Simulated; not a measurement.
C4H16P2Pt⁺, that is trans-PtH2(PMe2H)2 with one electron fewer. Total charge 1; doublet. Geometry PBE0-D4/def2-SVP, that of the neutral singlet; atoms count from 1.

```xyz
23

Pt    0.002    0.016    0.034
H    -1.522   -0.602    0.220
P     0.726   -1.914    0.973
C     0.120   -2.225    2.671
C     0.279   -3.434    0.061
H     2.122   -2.113    1.151
H     0.443   -1.404    3.326
H     0.494   -3.181    3.067
H    -0.979   -2.232    2.645
H    -0.816   -3.470   -0.028
H     0.704   -3.386   -0.952
H     0.645   -4.337    0.571
H     1.526    0.635   -0.152
P    -0.726    1.937   -0.924
C    -0.180    3.481   -0.111
C    -0.220    2.157   -2.668
H    -2.124    2.171   -1.022
H    -0.537    3.487    0.929
H    -0.556    4.372   -0.635
H     0.920    3.488   -0.096
H     0.878    2.128   -2.713
H    -0.610    1.320   -3.265
H    -0.589    3.107   -3.082
```

In the def2 sets Pt takes a core potential; there is no spin–orbit coupling.

(1) Estimate the Mulliken populations from the PBE0/def2-TZVP orbitals of the program.

(2) Where does the spin sit?

(3) And the Mayer bond orders between bonded heavy atoms (over 0.3)?

Answers

(1) 
| atom | charge (e) | spin (α − β) | d electrons |
| --- | --- | --- | --- |
| Pt1 | 0.07 | 0.47 | 8.57 |
| H2 | -0.01 | 0.19 | – |
| P3 | 0.09 | 0.01 | – |
| C4 | -0.40 | 0.00 | – |
| C5 | -0.40 | 0.00 | – |
| H6 | 0.12 | 0.01 | – |
| H7 | 0.18 | 0.00 | – |
| H8 | 0.18 | 0.00 | – |
| H9 | 0.17 | 0.00 | – |
| H10 | 0.17 | 0.00 | – |
| H11 | 0.17 | 0.00 | – |
| H12 | 0.18 | 0.00 | – |
| H13 | 0.04 | 0.32 | – |
| P14 | 0.08 | -0.01 | – |
| C15 | -0.41 | 0.00 | – |
| C16 | -0.41 | 0.00 | – |
| H17 | 0.12 | 0.01 | – |
| H18 | 0.18 | 0.00 | – |
| H19 | 0.18 | 0.00 | – |
| H20 | 0.17 | 0.00 | – |
| H21 | 0.17 | 0.00 | – |
| H22 | 0.18 | 0.00 | – |
| H23 | 0.18 | 0.00 | – |
Mulliken values and Mayer orders depend strongly on the basis.

(2) Summed by element: Pt 0.47, H 0.54, P -0.01, C 0.00, of 1 unpaired in all. Largest on single atoms: Pt1 0.47, H13 0.32, H2 0.19.

(3) Pt1–P3 0.87 (2.27 Å); Pt1–P14 0.87 (2.27 Å); P3–C4 1.03 (1.83 Å); P3–C5 1.03 (1.83 Å); P14–C15 1.02 (1.83 Å); P14–C16 1.02 (1.83 Å).
